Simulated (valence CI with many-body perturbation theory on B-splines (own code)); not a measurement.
## Lr⁶¹⁺: calculated level list

Level of theory: valence CI with perturbative core correlation (CI+MBPT): six valence electrons over a frozen Dirac-Fock core [Kr], a basis of 7 s, 7 p, 8 d, 6 f, 4 g, 1 h functions for each j, with the one-electron correlation potential Σ1 (screened to all orders), the two-electron term Σ2, the three-electron term Σ3, Breit, model QED; selected single and double excitations, second order for the rest, scaled by the run's own slope (own B-spline code, finite nucleus).

The last digits are not significant, and no measured levels were compared; by estimate large intervals hold to a few tenths of a per cent, small ones and those within an open d or f shell to about a per cent. Among the levels kept, up to 680 cm⁻¹ of a level comes from second order outside the variational space, and about a tenth of that is noise between levels of different J, which matters for small intervals. The list stops below the first excitations out of the core. Only levels of the ground parity were solved; by the run's estimate the other parity begins above the list, which can be wrong where configurations are misplaced.

Levels 1 to 27 of 27, with energies above the lowest level, (4d3/2^4 4d5/2^2) J=4. "Leading %" is the weight of the configuration and term that name the level; weights of strongly mixed levels are sums over their largest components and can fall short, and the name can then belong to a minority configuration. In the jj column 3d3/2^4 stands for four electrons in 3d with j = 3/2. Lifetimes count E1, E2, E3, M1 and M2 decay at the calculated energies, and are blank where another channel may lead or the interval is too uncertain; long ones can be off by a factor of two.

```
No.  Configuration  Term  J  E (cm⁻¹)  Leading %  Lifetime      g               Leading jj
  1            4d⁶    ³F  4         0         42            1.210   4d3/2^4 4d5/2^2 (99 %)
  2            4d⁶    ³P  2     39033         35    79.1 s  1.222   4d3/2^4 4d5/2^2 (99 %)
  3            4d⁶    ³P  0    139460         59    180 ms          4d3/2^4 4d5/2^2 (98 %)
  4            4d⁶    ⁵D  3    781350         53   85.3 ns  1.306   4d3/2^3 4d5/2^3 (99 %)
  5            4d⁶    ⁵D  4    783870         46   98.3 ns  1.187   4d3/2^3 4d5/2^3 (99 %)
  6            4d⁶    ⁵D  1    806100         40   72.9 ns  1.204   4d3/2^3 4d5/2^3 (99 %)
  7            4d⁶    ³G  5    825860         62    447 ns  1.128  4d3/2^3 4d5/2^3 (100 %)
  8            4d⁶    ³H  6    828870         62    551 μs  1.094  4d3/2^3 4d5/2^3 (100 %)
  9            4d⁶    ³F  2    859750         46    157 ns  1.009   4d3/2^3 4d5/2^3 (99 %)
 10            4d⁶    ³D  3    868810         34    274 ns  1.069   4d3/2^3 4d5/2^3 (99 %)
 11            4d⁶    ³P  0    905520         53                    4d3/2^3 4d5/2^3 (98 %)
 12            4d⁶    ³P  1    937300         75    200 ns  1.290   4d3/2^3 4d5/2^3 (99 %)
 13            4d⁶    ¹G  4    940720         50   6.54 μs  1.051   4d3/2^3 4d5/2^3 (99 %)
 14            4d⁶    ³F  3    944980         58    432 ns  1.055   4d3/2^3 4d5/2^3 (99 %)
 15            4d⁶    ¹D  2    946400         30   1.29 μs  1.118   4d3/2^3 4d5/2^3 (98 %)
 16            4d⁶    ⁵D  2   1589600         66   43.1 ns  1.415   4d3/2^2 4d5/2^4 (99 %)
 17            4d⁶    ⁵D  0   1601700         67   38.3 ns          4d3/2^2 4d5/2^4 (99 %)
 18            4d⁶    ³H  4   1619700         42   56.4 ns  1.108   4d3/2^2 4d5/2^4 (99 %)
 19            4d⁶    ⁵D  3   1630400         38   58.3 ns  1.201   4d3/2^2 4d5/2^4 (99 %)
 20            4d⁶    ³H  5   1643600         62   92.9 ns  1.085  4d3/2^2 4d5/2^4 (100 %)
 21            4d⁶    ¹I  6   1662100         62    166 ns  1.052   4d3/2^2 4d5/2^4 (99 %)
 22            4d⁶    ³F  3   1676100         43   83.6 ns  0.994   4d3/2^2 4d5/2^4 (99 %)
 23            4d⁶    ³D  1   1677500         51   68.2 ns  0.977   4d3/2^2 4d5/2^4 (99 %)
 24            4d⁶    ¹G  4   1694400         47    119 ns  1.037   4d3/2^2 4d5/2^4 (99 %)
 25            4d⁶    ³F  2   1699700         35    104 ns  1.049   4d3/2^2 4d5/2^4 (99 %)
 26            4d⁶    ³F  2   1759100         62   66.7 ns  0.912   4d3/2^2 4d5/2^4 (99 %)
 27            4d⁶    ³F  4   1783500         62    111 ns  1.155   4d3/2^2 4d5/2^4 (99 %)
```

The ionisation energy to 4d⁵ ²D5/2 of the next ion comes out as 4083.6 eV (NIST: 4082 ± 12 eV (theoretical)). All 27 levels together are meant to be complete up to 1797600 cm⁻¹.

Run time: the calculation behind this took 18 min (wall time) on one thread of Intel Xeon at 2.3 GHz. The host was shared with other jobs, which can slow a run.
